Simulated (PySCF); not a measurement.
Gas-phase reaction: Br2 + 2 CF4 ⇌ 2 CF3Br + 2 F

Energies from PySCF, thermal terms from the rigid-rotor harmonic-oscillator model, ideal gas at 1 bar. † marks an energy on the PBE0/def2-TZVP geometry and frequencies; other levels use their own. MP2 freezes the core. 6-31G* has spherical d functions here. Open shells (unrestricted): F (multiplicity 2, electronic degeneracy 6); the rest are closed-shell singlets. Spin-orbit splitting is ignored; it lowers the true energy and changes the entropy of F. B3LYP is the form with VWN-RPA correlation. Br: all electrons, no relativistic terms. MP2 isn't extrapolated to the basis-set limit; its ΔH°(298 K) is 713.3 kJ in def2-SVP and 708.5 kJ in def2-TZVPP. The harmonic model lacks anharmonicity and excited electronic states, which grow with temperature; levels with a mode under 35 cm⁻¹ are left out.

| level | ΔE electronic, kJ | ΔH°(298 K), kJ | ΔS°(298 K), J/K | ΔG°(1000 K), kJ |
|---|---|---|---|---|
| B3LYP/6-31G* | 722 | 712 | 148 | 555 |
| BLYP/def2-TZVP† | 700 | 690 | 148 | 533 |
| M06-2X/def2-TZVP† | 711 | 701 | 148 | 544 |
| MP2/def2-SVP† | 723 | 713 | 148 | 557 |
| PBE/def2-TZVP† | 721 | 711 | 148 | 555 |
| r2SCAN/def2-TZVP† | 691 | 681 | 148 | 524 |
| ωB97M-V/def2-TZVP† | 697 | 687 | 148 | 531 |
| ωB97X-V/def2-TZVP† | 694 | 684 | 148 | 527 |
ΔH° is lowest at r2SCAN/def2-TZVP† and highest at MP2/def2-SVP†. No reference value is set beside these.
